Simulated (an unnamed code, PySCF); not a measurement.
Torsion H5–B1–C2–C3 in C3H9B (SMILES BC(C)C); at each angle all else is relaxed with GFN2-xTB, and the levels are single points there.
Geometry at 30° (charge 0, multiplicity 1):
```xyz
13

B     -0.3357     1.5794     0.2181
C      0.0961     0.0715     0.3456
C      0.1647    -0.6972    -0.9802
C      1.3761    -0.1761     1.1529
H     -1.0498     1.9117    -0.6457
H      0.0039     2.3609     1.0183
H     -0.7344    -0.3694     0.9234
H      0.3464    -1.7570    -0.8061
H      0.9756    -0.3121    -1.5951
H     -0.7636    -0.5938    -1.5364
H      2.2373     0.2276     0.6243
H      1.5414    -1.2422     1.3035
H      1.3184     0.3038     2.1267
```

On the grid 0° to 330°, 120° is the highest and 30° the lowest point at MP2/CBS(cc-pVTZ, cc-pVQZ) + ΔCCSD(T)/cc-pVDZ.

Cores are frozen in the correlated methods. CBS(a, b) extrapolates the correlation energy as X⁻³ and adds the Hartree–Fock energy of set b.

Programs: unnamed code (Gaussian orbitals); PySCF for the dispersion terms.

PBE/def2-TZVPP gives 3.2 kJ/mol for the energy at 120° less that at 30°.

How do the other levels lie against it? Give each less PBE: PBE-D3(BJ)/def2-TZVPP, r2SCAN/def2-TZVPP, PBE0/def2-TZVPP, wB97M-V/def2-TZVPP, MP2/CBS(cc-pVTZ, cc-pVQZ), MP2/CBS(cc-pVTZ, cc-pVQZ) + ΔCCSD(T)/cc-pVDZ.

PBE-D3(BJ)/def2-TZVPP -0.2; r2SCAN/def2-TZVPP 0.0; PBE0/def2-TZVPP 0.3; wB97M-V/def2-TZVPP 0.7; MP2/CBS(cc-pVTZ, cc-pVQZ) -0.7; MP2/CBS(cc-pVTZ, cc-pVQZ) + ΔCCSD(T)/cc-pVDZ -0.3 kJ/mol. 2 of 6 lie above PBE; the widest gap is to MP2/CBS(cc-pVTZ, cc-pVQZ).

The unnamed code is an electronic-structure program.
